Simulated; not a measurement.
All-electron atom: neutral copper in [Ar] 3d9 4s1 4d1 (not the ground configuration).

All-electron calculation, scalar-relativistic Kohn-Sham, XLYP, spin-polarised, spherical densities, point nucleus; open shells are filled with parallel spins first. Program: a radial shooting solver on a logarithmic mesh with Libxc functionals.

Energy parts (hartree):
| part | energy |
|---|---|
| total | -1655.13670 |
| kinetic | 1679.89281 |
| electron-nucleus | -3973.57259 |
| Hartree | 706.34164 |
| exchange-correlation | -67.79857 |

Orbitals (lengths in bohr, moments of r in powers of bohr; <r^-3> diverges for s and p1/2; r(max) is where P^2 peaks):
1s up: occ. 1; eigenvalue (hartree) -325.8395; <r^2> 0.003655; r(max) 0.03411
1s down: occ. 1; eigenvalue (hartree) -325.8377; <r^2> 0.003655; r(max) 0.03411
2s up: occ. 1; eigenvalue (hartree) -39.49872; <r^2> 0.06530; r(max) 0.1966
2s down: occ. 1; eigenvalue (hartree) -39.47666; <r^2> 0.06526; r(max) 0.1966
2p up: occ. 3; eigenvalue (hartree) -34.15376; <r^2> 0.05229; r(max) 0.1581; <r^-3> 706.3
2p down: occ. 3; eigenvalue (hartree) -34.13676; <r^2> 0.05224; r(max) 0.1581; <r^-3> 706.8
3s up: occ. 1; eigenvalue (hartree) -4.64587; <r^2> 0.5815; r(max) 0.6123
3s down: occ. 1; eigenvalue (hartree) -4.60136; <r^2> 0.5823; r(max) 0.6126
3p up: occ. 3; eigenvalue (hartree) -3.07968; <r^2> 0.6549; r(max) 0.6177; <r^-3> 90.90
3p down: occ. 3; eigenvalue (hartree) -3.03568; <r^2> 0.6559; r(max) 0.6181; <r^-3> 90.62
3d up: occ. 5; eigenvalue (hartree) -0.58898; <r^2> 1.187; r(max) 0.5947; <r^-3> 8.237
3d down: occ. 4; eigenvalue (hartree) -0.54500; <r^2> 1.201; r(max) 0.5960; <r^-3> 8.199
4s up: occ. 1; eigenvalue (hartree) -0.40091; <r^2> 6.992; r(max) 2.048
4s down: occ. 0; eigenvalue (hartree) -0.36767; <r^2> 7.324; r(max) 2.069
4p up: occ. 0; eigenvalue (hartree) -0.18357; <r^2> 12.61; r(max) 2.601; <r^-3> 3.893
4p down: occ. 0; eigenvalue (hartree) -0.15974; <r^2> 13.10; r(max) 2.714; <r^-3> 3.531
5s up: occ. 0; eigenvalue (hartree) -0.06378; <r^2> 68.56; r(max) 7.007
4d up: occ. 1; eigenvalue (hartree) -0.02314; <r^2> 108.0; r(max) 8.211; <r^-3> 0.04252

The highest occupied level is 4d up at -0.630 eV. The configuration is held as typed, so some empty levels lie below it. Spin moment in Bohr magnetons: 3. Summed over all electrons, <r^2> = 131.3 bohr^2, which gives a Langevin (diamagnetic) susceptibility term of -104 x 10^-6 cm^3/mol.

The run behind this took 0.18 s (wall time) on one thread (processor not recorded).
